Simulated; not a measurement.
Ionisation ladder of cadmium, from Cd to Cd7+. Each ion is in the ground configuration listed by NIST, and IE = E(next ion) - E(this ion). Method: scalar-relativistic Kohn-Sham, PBE, spin-unpolarised, spherical densities, point nucleus; computed with a radial shooting solver on a logarithmic mesh with Libxc functionals.

species,configuration,E (hartree),"IE, Delta-SCF (eV)",-e(HOMO) (eV),HOMO,"IE, NIST (eV)",kind,error (eV)
Cd,[Kr] 4d10 5s2,-5594.65385,9.273,5.660,5s,8.994,exp.,+0.279
Cd+,[Kr] 4d10 5s1,-5594.31308,17.126,13.058,5s,16.908,exp.,+0.218
Cd2+,[Kr] 4d10,-5593.68372,38.009,30.444,4d,37.47,exp.,+0.541
Cd3+,[Kr] 4d9,-5592.28691,54.062,45.823,4d,51,theory,+3.062
Cd4+,[Kr] 4d8,-5590.30016,71.341,62.521,4d,68,theory,+3.441
Cd5+,[Kr] 4d7,-5587.67843,89.700,80.364,4d,87,theory,+2.700
Cd6+,[Kr] 4d6,-5584.38203,109.04,99.229,4d,105,theory,+4.0
Cd7+,[Kr] 4d5,-5580.37505,129.27,119.03,4d,130,theory,-0.8

Reference values: NIST Atomic Spectra Database (exp. = measured, semi-emp. = semi-empirical, theory = theoretical value adopted there). Errors are taken from the NIST values before rounding. The ionisation energy per charge of the ion left behind rises most, in proportion, at Cd2+ ([Kr] 4d10), from 8.563 to 12.670 eV. Against the entries that are not theoretical the mean signed error is +1.9 % and the largest +3.1 %. Spin polarisation and multiplet splitting are left out, so open shells lie too high by an amount that depends on their filling.

Beside tabulated values, note that spin-unpolarised runs miss the spin-polarisation part of the exchange energy of open shells.

Time and hardware: 9 timed runs behind this needed 0.11 to 3.6 s of wall time each (median 0.12 s), on one thread (processor not recorded).
